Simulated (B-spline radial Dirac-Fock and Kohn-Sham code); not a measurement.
The free seaborgium atom: differential elastic cross section for electrons at 258 eV

Calculated with a B-spline atomic structure program, using relativistic (Dirac) partial waves in the static field of the Dirac-Fock atom with Furness-McCarthy exchange, without polarisation or absorption potentials. Below a few hundred eV the neglected polarisation potential matters, most of all at small angles.

| θ (°) | dσ/dΩ (Å²/sr) | Sherman function |
| --- | --- | --- |
| 0 | 31.6 | 0.000 |
| 10 | 9.10 | -0.003 |
| 20 | 0.260 | -0.206 |
| 30 | 0.574 | 0.027 |
| 40 | 0.323 | 0.180 |
| 50 | 0.0242 | 0.882 |
| 60 | 0.0969 | -0.400 |
| 70 | 0.155 | -0.382 |
| 80 | 0.122 | -0.255 |
| 90 | 0.133 | 0.082 |
| 100 | 0.114 | 0.264 |
| 110 | 0.0269 | 0.626 |
| 120 | 0.0386 | -0.282 |
| 130 | 0.157 | -0.176 |
| 140 | 0.149 | -0.155 |
| 150 | 0.0215 | -0.304 |
| 160 | 0.119 | 0.051 |
| 170 | 0.512 | 0.014 |
| 180 | 0.749 | 0.000 |

Q: What integrated cross sections go with this distribution?

A: The total elastic cross section is 4.12 Å², the first transport cross section 1.50 Å² and the second, weighted with (3/2) sin²θ, 1.55 Å². The mean deflection is ⟨1 − cos θ⟩ = 0.365, and 16 % of the collisions scatter beyond 90°.

On this grid of angles the cross section has minima near 20°, 50°, 80°, 110°, 150°, from interference among the few low partial waves with large phase shifts.

Phase shifts modulo π (rad) for κ = −1 to −5: -0.664, -0.184, 0.331, 0.442, -0.063.
